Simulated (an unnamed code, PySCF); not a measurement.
Gas-phase reaction 2 R1 → P1, each structure at its B3LYP-D3(BJ)/def2-TZVP stationary point, reached from a drawn start (curvature not checked).
R1: CH4 (SMILES C), charge 0, multiplicity 1.
P1, C2H8 (SMILES C.C) (charge 0, multiplicity 1):
```xyz
10

C      0.00000     0.00043    -2.35086
H      0.00146     0.00219    -1.26182
H      0.99145    -0.26655    -2.71434
H     -0.26575     0.99209    -2.71468
H     -0.72716    -0.72601    -2.71128
C      0.00000    -0.00043     2.35086
H      0.00146    -0.00219     1.26182
H      0.99145     0.26655     2.71434
H     -0.26575    -0.99209     2.71468
H     -0.72716     0.72601     2.71128
```

P less R. No zero-point or thermal terms. One arrangement of each flexible species, with no search for the lowest. No counterpoise correction.

Correlated levels freeze the cores. CBS(a, b) extrapolates the correlation energy as X⁻³ and adds the Hartree–Fock energy of set b.

Programs: unnamed code; PySCF for the D3/D4 terms. No computed number here is a measurement.

PBE/def2-TZVPPD gives -0.5 kJ/mol for the reaction energy.

Question: Where do these levels fall relative to PBE: PBE-D3(BJ)/def2-TZVPPD, r2SCAN/def2-TZVPPD, PBE0/def2-TZVPPD, wB97M-V/def2-TZVPPD, B2PLYP/def2-TZVPPD, MP2/CBS(aug-cc-pVTZ, aug-cc-pVQZ), MP2/CBS(aug-cc-pVTZ, aug-cc-pVQZ) + ΔCCSD(T)/aug-cc-pVTZ.

Answer: PBE-D3(BJ)/def2-TZVPPD -1.0; r2SCAN/def2-TZVPPD 1.0; PBE0/def2-TZVPPD 0.3; wB97M-V/def2-TZVPPD 0.0; B2PLYP/def2-TZVPPD 0.5; MP2/CBS(aug-cc-pVTZ, aug-cc-pVQZ) -0.1; MP2/CBS(aug-cc-pVTZ, aug-cc-pVQZ) + ΔCCSD(T)/aug-cc-pVTZ -0.2 kJ/mol. 3 of 7 lie above PBE; the widest gap is to PBE-D3(BJ)/def2-TZVPPD.
